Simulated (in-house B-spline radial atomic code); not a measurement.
Checks on a self-consistent run for Rn²⁺, [Xe] 4f14 5d10 6s2 (6p1/2)2 (6p3/2)2. Computed with a B-spline radial code for spherical atoms: Dirac-Hartree-Fock, average of the jj configuration, Fermi nucleus of rms radius 5.6915 fm.

| orbital | q | ε (Eh) | <1/r> | <r²> | small-component weight |
| --- | --- | --- | --- | --- | --- |
| 1s1/2 | 2 | -3641.82793 | 109.17 | 0.000315311 | 0.10894 |
| 2s1/2 | 2 | -669.51805 | 27.2406 | 0.00469414 | 0.025369 |
| 2p1/2 | 2 | -643.05170 | 27.1498 | 0.00328666 | 0.025439 |
| 2p3/2 | 4 | -541.82327 | 21.0718 | 0.00445758 | 0.022064 |
| 3s1/2 | 2 | -167.54936 | 9.97983 | 0.030304 | 0.0086295 |
| 3p1/2 | 2 | -155.61505 | 9.87613 | 0.027478 | 0.0085641 |
| 3p3/2 | 4 | -132.44953 | 8.2858 | 0.0336751 | 0.0075915 |
| 3d3/2 | 4 | -113.28696 | 8.16763 | 0.025589 | 0.0074469 |
| 3d5/2 | 6 | -108.47859 | 7.8253 | 0.0272589 | 0.0071906 |
| 4s1/2 | 2 | -42.03109 | 4.24144 | 0.143306 | 0.0030114 |
| 4p1/2 | 2 | -36.73910 | 4.1303 | 0.144585 | 0.0029137 |
| 4p3/2 | 4 | -30.83735 | 3.60277 | 0.172883 | 0.0025679 |
| 4d3/2 | 4 | -22.26698 | 3.40831 | 0.176572 | 0.0023552 |
| 4d5/2 | 6 | -21.15683 | 3.28926 | 0.186143 | 0.0022613 |
| 4f5/2 | 6 | -9.91245 | 2.97598 | 0.192219 | 0.001897 |
| 4f7/2 | 8 | -9.64629 | 2.93108 | 0.197491 | 0.0018586 |
| 5s1/2 | 2 | -9.12267 | 1.78973 | 0.672744 | 0.00084369 |
| 5p1/2 | 2 | -7.12627 | 1.67752 | 0.751219 | 0.00076157 |
| 5p3/2 | 4 | -5.88613 | 1.48688 | 0.906454 | 0.00064882 |
| 5d3/2 | 4 | -2.90344 | 1.24556 | 1.26877 | 0.00047459 |
| 5d5/2 | 6 | -2.72612 | 1.20347 | 1.34217 | 0.00044887 |
| 6s1/2 | 2 | -1.70972 | 0.704242 | 3.81161 | 0.00016896 |
| 6p1/2 | 2 | -1.18800 | 0.612013 | 4.95473 | 0.00012936 |
| 6p3/2 | 2 | -1.02261 | 0.542943 | 6.1093 | 0.00010457 |

Electron-electron repulsion V_ee = 8519.2083 hartree.

(1) What total energy follows from the eigenvalues?

(2) Does the Dirac virial theorem hold?

(3) What diamagnetic shielding (Lamb formula) and susceptibility (Langevin formula) do the radii give?

## Answers

(1) The eigenvalues count the repulsion twice, so E = Σqε - V_ee = -15081.632 - 8519.208 = -23600.840 hartree; the run printed -23600.840.

(2) For a point nucleus E = -2c²Σq·w, with w the small-component weight. Here Σq·w = 0.62801 and c = 137.0360, so the ratio E/(-2c²Σq·w) is 1.000607; the finite nucleus accounts for the departure from 1.

(3) σ = (α²/3)Σq<1/r> = 698.517/(3·137.036²) = 12399 ppm, and χ = -0.79199×10⁻⁶·Σq<r²> = -44.14×10⁻⁶ cm³/mol with Σq<r²> = 55.727 bohr². Both are non-relativistic formulas without the paramagnetism of open shells; for so heavy an element the full relativistic shielding is larger by tens of per cent and can be twice as large.

Cost: the run behind this needed 1.6 s of wall time on one thread (processor not recorded).
